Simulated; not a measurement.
Pu, 94 electrons, occupied as [Rn] 5f6 7s2. All-electron calculation, non-relativistic Kohn-Sham, PBEsol, spin-unpolarised, spherical densities, point nucleus; relativity is left out, which matters for an element this heavy. Program: a radial shooting solver on a logarithmic mesh with Libxc functionals.

Local quantities along the radius. ELF = 1/(1 + alpha^2) is the electron localisation function; alpha = (tau - tau_W)/tau_unif compares the Pauli kinetic energy density with that of the uniform gas; r v_xc is r times the local exchange-correlation potential (hartree bohr); s = |grad rho|/(2 (3 pi^2)^(1/3) rho^(4/3)) is the reduced gradient; -r V(r) is the screened charge that the Kohn-Sham potential presents (atomic units).

r (bohr)    ELF     alpha    r v_xc       s  -r V(r)
0.000869  0.999   0.02518  -0.08868  0.3804    93.50
0.001206  0.999   0.02742   -0.1134  0.3884    93.29
0.001675  0.999   0.03087   -0.1460  0.3997    93.01
0.002325  0.999   0.03642   -0.1880  0.4159    92.62
0.003201  0.998   0.04552   -0.2391  0.4383    92.09
0.004444  0.996   0.06248   -0.3015  0.4713    91.35
0.006169  0.991   0.09679   -0.3709  0.5185    90.34
0.008564  0.970    0.1755   -0.4400  0.5834    88.98
0.01189   0.875    0.3785   -0.4972  0.6566    87.18
0.01637   0.575    0.8602   -0.5338  0.6705    84.88
0.02273   0.337     1.404   -0.5744  0.4841    81.86
0.03155   0.484     1.032   -0.6969  0.2750    78.07
0.0438    0.700    0.6542   -0.8530  0.3170    73.36
0.0608    0.582    0.8468   -0.9304  0.4249    67.63
0.08372   0.386     1.260   -0.9786  0.3100    61.06
0.1162    0.618    0.7868    -1.175  0.2432    53.52
0.1613    0.565    0.8779    -1.236  0.4160    45.28
0.224     0.358     1.338    -1.249  0.2212    36.71
0.3084    0.708    0.6421    -1.499  0.2663    28.63
0.4282    0.482     1.036    -1.353  0.5823    21.30
0.5944    0.380     1.278    -1.270  0.2605    15.18
0.8251    0.679    0.6873    -1.396  0.4306    10.16
1.145     0.345     1.377    -1.202  0.5955    6.358
1.577     0.504    0.9930    -1.169  0.5346    3.962
2.19      0.544    0.9147    -1.032  0.9508    2.413
3.04      0.111     2.836   -0.7287   1.364    1.425
4.22      0.367     1.313   -0.7260  0.8659    1.022
5.858     0.985    0.1227   -0.7030   1.577   0.7789
8.067     1.000   0.01974   -0.4361   3.771   0.4458
11.2      1.000  0.007123   -0.2693   11.86   0.2698

On this mesh the ELF has minima near r = 0.023, 0.084, 0.22, 0.51, 1.1, 3.6 bohr, which separate the shells, and maxima near 0.044 (0.70), 0.14 (0.67), 0.31 (0.71), 0.83 (0.68), 1.9 (0.61).

Run time: the calculation behind this took 0.13 s on one thread (processor not recorded).
